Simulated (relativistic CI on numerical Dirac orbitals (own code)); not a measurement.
**Energy levels of No33+**

Method of calculation: Dirac-Coulomb-Breit CI, orbitals from a KLI potential per configuration, QED by a radiative potential, unscaled Slater integrals (own radial code, finite nucleus).

Configuration list (outside the closed core [Kr] 4d10 4f14): 5s²5p⁶5d, 5s²5p⁶5f, 5s²5p⁵5d², 5s²5p⁶5g, 5s²5p⁶6s, 5s5p⁶5d², 5s²5p⁵5d5f, 5s²5p⁶6p, 5s²5p⁵5d5g, 5s5p⁶5d5f, 5s²5p⁶6d, 5s²5p⁵5d6s, 5s5p⁶5d5g, 5s²5p⁶6f, 5s²5p⁵5d6p, 5s²5p⁶7s, 5s²5p⁶7p, 5s²5p⁶6g, 5s5p⁶5f6s, 5p⁶5d³, 5p⁵5d⁴, 5p⁵5d³5f, 5p⁶5d5f², 5p⁶5f³, 5p⁵5d²5f², 5p⁶5f²5g, 5p⁶5f²6s, 5p⁵5d5f³, 5s5p⁶5f², 5s5p⁵5f³. Double excitations out of closed p, d and f shells are left out; levels of such configurations are missing from the list, as are those of other unlisted configurations, and high levels can miss mixing partners. These lack a partner that the ground configuration has and come out too high: 5s²5p⁵5d5g, 5s²5p⁵5d6s, 5s²5p⁵5d6p, 5s²5p⁶6p, 5s²5p⁶6d.

The lowest level is 5s²5p⁶5d ²D3/2, with 100 % of that term; Hund's rules for 5s²5p⁶5d give ²D with J = 3/2, in agreement.

| No. | Configuration | Term | J | E (eV) | % | Next component (%) | Lifetime (s) |
| --- | --- | --- | --- | --- | --- | --- | --- |
| 1 | 5s²5p⁶5d | ²D | 3/2 | 0.000 | 100 |  |  |
| 2 | 5s²5p⁶5d | ²D | 5/2 | 22.964 | 100 |  | 1.46e-05 |
| 3 | 5s²5p⁵5d² | ⁴D° | 3/2 | 130.323 | 40 | 25 ⁴F° | 3.50e-10 |
| 4 | 5s²5p⁵5d² | ⁴D° | 1/2 | 131.103 | 83 | 15 ²P° | 9.45e-11 |
| 5 | 5s²5p⁵5d² | ⁴F° | 5/2 | 133.055 | 35 | 23 ²D° | 1.29e-10 |
| 6 | 5s²5p⁵5d² | ²G° | 7/2 | 134.231 | 33 | 30 ⁴G° | 9.37e-09 |
| 7 | 5s²5p⁵5d² | ²P° | 3/2 | 139.977 | 30 | 23 ⁴P° | 1.04e-09 |
| 8 | 5s²5p⁵5d² | ⁴D° | 5/2 | 151.103 | 47 | 24 ⁴P° | 3.36e-09 |
| 9 | 5s²5p⁵5d² | ⁴G° | 9/2 | 153.486 | 70 | 18 ²G° | 1.41e-05 |
| 10 | 5s²5p⁵5d² | ⁴F° | 7/2 | 153.943 | 39 | 37 ⁴D° | 1.12e-10 |
| 11 | 5s²5p⁵5d² | ⁴D° | 3/2 | 155.537 | 44 | 35 ²D° | 6.47e-11 |
| 12 | 5s²5p⁵5d² | ⁴P° | 5/2 | 155.790 | 37 | 37 ²F° | 1.42e-10 |
| 13 | 5s²5p⁵5d² | ²H° | 11/2 | 156.679 | 68 | 32 ⁴G° | 3.67e-03 |
| 14 | 5s²5p⁵5d² | ²G° | 7/2 | 157.386 | 45 | 31 ²F° | 1.05e-08 |
| 15 | 5s²5p⁵5d² | ²S° | 1/2 | 158.847 | 33 | 31 ⁴P° | 1.50e-08 |
| 16 | 5s²5p⁵5d² | ²F° | 7/2 | 160.685 | 33 | 29 ⁴D° | 7.76e-10 |
| 17 | 5s²5p⁵5d² | ⁴D° | 5/2 | 161.115 | 44 | 41 ²D° | 1.80e-10 |
| 18 | 5s²5p⁵5d² | ⁴S° | 3/2 | 162.005 | 34 | 31 ²D° | 5.29e-10 |
| 19 | 5s²5p⁵5d² | ²G° | 9/2 | 162.745 | 62 | 19 ²H° | 1.41e-04 |
| 20 | 5s²5p⁵5d² | ²F° | 5/2 | 168.631 | 66 | 20 5s²5p⁶5f ²F° | 2.17e-12 |
| 21 | 5s²5p⁵5d² | ²D° | 3/2 | 172.678 | 42 | 28 ⁴F° | 8.58e-13 |
| 22 | 5s²5p⁵5d² | ⁴G° | 11/2 | 176.388 | 68 | 32 ²H° | 9.01e-06 |
| 23 | 5s²5p⁵5d² | ²P° | 1/2 | 177.553 | 75 | 18 ⁴D° | 7.32e-13 |
| 24 | 5s²5p⁵5d² | ²D° | 5/2 | 178.354 | 53 | 19 ²F° | 5.20e-09 |
| 25 | 5s²5p⁵5d² | ²F° | 7/2 | 178.960 | 46 | 36 ⁴D° | 2.81e-11 |
| 26 | 5s²5p⁵5d² | ⁴F° | 9/2 | 180.063 | 46 | 44 ²G° | 6.69e-06 |
| 27 | 5s²5p⁵5d² | ²P° | 1/2 | 183.182 | 57 | 30 ²S° | 7.97e-12 |
| 28 | 5s²5p⁵5d² | ²F° | 7/2 | 187.482 | 41 | 27 ⁴D° | 1.54e-11 |
| 29 | 5s²5p⁵5d² | ²P° | 3/2 | 190.111 | 59 | 22 ²D° | 6.57e-08 |
| 30 | 5s²5p⁵5d² | ²P° | 3/2 | 198.479 | 51 | 16 ²D° | 7.91e-13 |
| 31 | 5s²5p⁵5d² | ²D° | 5/2 | 198.595 | 45 | 23 5s²5p⁶5f ²F° | 4.62e-13 |
| 32 | 5s²5p⁶5f | ²F° | 5/2 | 203.090 | 56 | 17 5s²5p⁵5d² ²F° | 4.64e-13 |
| 33 | 5s²5p⁶5f | ²F° | 7/2 | 205.687 | 74 | 11 5s²5p⁵5d² ²G° | 6.76e-13 |
| 34 | 5s²5p⁶6s | ²S | 1/2 | 235.802 | 99 |  | 2.24e-09 |
| 35 | 5s²5p⁵5d² | ⁴G° | 5/2 | 268.011 | 47 | 41 ²F° | 7.23e-13 |
| 36 | 5s²5p⁶6p | ²P° | 1/2 | 278.336 | 69 | 16 5s²5p⁵5d² ²P° | 2.44e-11 |
| 37 | 5s²5p⁵5d² | ²P° | 1/2 | 281.884 | 37 | 30 5s²5p⁶6p ²P° | 2.09e-13 |
| 38 | 5s²5p⁵5d² | ²D° | 3/2 | 284.614 | 58 | 26 ⁴F° | 1.62e-13 |
| 39 | 5s²5p⁵5d² | ⁴G° | 7/2 | 287.897 | 48 | 23 ²G° | 1.68e-10 |
| 40 | 5s²5p⁵5d² | ²D° | 5/2 | 288.613 | 27 | 21 ⁴F° | 9.71e-12 |
| 41 | 5s²5p⁵5d² | ⁴D° | 3/2 | 290.036 | 41 | 26 ²D° | 4.61e-12 |
| 42 | 5s²5p⁵5d² | ⁴P° | 1/2 | 290.432 | 47 | 27 ⁴D° | 1.83e-09 |
| 43 | 5s²5p⁵5d² | ²H° | 9/2 | 292.006 | 51 | 33 ²G° | 3.87e-08 |
| 44 | 5s²5p⁵5d² | ²D° | 5/2 | 303.193 | 42 | 22 ⁴D° | 2.25e-13 |
| 45 | 5s²5p⁵5d² | ²F° | 7/2 | 304.334 | 54 | 20 ⁴D° | 2.42e-13 |
| 46 | 5s²5p⁵5d² | ²P° | 3/2 | 305.341 | 47 | 18 ⁴D° | 2.49e-13 |
| 47 | 5s²5p⁵5d² | ²F° | 7/2 | 311.989 | 33 | 30 ⁴D° | 4.38e-12 |
| 48 | 5s²5p⁵5d² | ²G° | 9/2 | 314.226 | 42 | 21 ⁴G° | 3.73e-08 |
| 49 | 5s²5p⁵5d² | ²P° | 3/2 | 314.489 | 31 | 26 ²D° | 5.53e-11 |
| 50 | 5s²5p⁵5d5f | ⁴G | 5/2 | 315.495 | 88 | 9 ²F | 1.84e-11 |
| 51 | 5s²5p⁵5d² | ²F° | 5/2 | 315.973 | 38 | 33 ²D° | 1.43e-09 |
| 52 | 5s²5p⁵5d5f | ⁴G | 7/2 | 320.520 | 52 | 27 ⁴H | 1.08e-11 |
| 53 | 5s²5p⁵5d5f | ²I | 11/2 | 321.578 | 44 | 35 ⁴I | 2.00e-11 |
| 54 | 5s²5p⁵5d5f | ⁴F | 3/2 | 321.631 | 47 | 23 ²D | 1.88e-12 |
| 55 | 5s²5p⁵5d² | ²P° | 1/2 | 322.251 | 77 | 16 ⁴D° | 4.32e-11 |
| 56 | 5s²5p⁵5d5f | ⁴F | 5/2 | 323.392 | 31 | 28 ²D | 1.92e-12 |
| 57 | 5s²5p⁵5d5f | ⁴H | 9/2 | 323.797 | 34 | 25 ²H | 2.46e-11 |
| 58 | 5s²5p⁵5d5f | ⁴D | 1/2 | 323.844 | 67 | 27 ²P | 1.25e-12 |
| 59 | 5s²5p⁵5d5f | ⁴F | 3/2 | 326.271 | 49 | 31 ⁴D | 8.79e-13 |
| 60 | 5s²5p⁵5d5f | ²F | 7/2 | 326.493 | 27 | 26 ⁴G | 1.31e-12 |
| 61 | 5s²5p⁵5d5f | ⁴F | 5/2 | 327.499 | 43 | 15 ⁴D | 7.56e-13 |
| 62 | 5s²5p⁵5d5f | ⁴D | 7/2 | 328.270 | 24 | 23 ²F | 1.44e-12 |
| 63 | 5s²5p⁵5d5f | ⁴P | 1/2 | 328.828 | 52 | 21 ²S | 1.78e-12 |
| 64 | 5s²5p⁵5d5f | ⁴G | 9/2 | 329.842 | 47 | 27 ⁴F | 1.42e-12 |
| 65 | 5s²5p⁵5d5f | ²H | 11/2 | 330.444 | 40 | 33 ⁴G | 1.55e-12 |
| 66 | 5s²5p⁵5d5f | ⁴I | 13/2 | 330.513 | 63 | 29 ²I | 4.28e-12 |
| 67 | 5s²5p⁵5d5f | ²G | 7/2 | 332.006 | 30 | 22 ⁴D | 1.22e-12 |
| 68 | 5s²5p⁵5d5f | ²H | 9/2 | 332.571 | 33 | 23 ⁴G | 1.78e-12 |
| 69 | 5s²5p⁵5d5f | ²F | 5/2 | 332.804 | 35 | 23 ²D | 1.28e-12 |
| 70 | 5s²5p⁵5d5f | ²H | 9/2 | 333.468 | 44 | 31 ²G | 6.80e-13 |

Energies count from the lowest computed level; ° marks odd parity; lifetimes are radiative, by E1, M1, E2, M2, E3 decay to levels of this space only.

The mean weight of the leading LS term, summed over parents, in these 70 levels is 50 %, and that of the leading jj configuration (from the same eigenvectors) 91 %, so jj coupling describes them better and the LS labels are nominal.

At this charge energies of transitions that change n are usually good to better than 1 %, and those within a shell (Δn = 0) to a few per cent.

LS names give the leading component of a level, which can be under half, so a name can repeat, a term be missing and a line seem to break the LS rules.

The calculation behind this took 24 s of wall time on one thread of Arm Neoverse N1. The host was shared with other jobs.
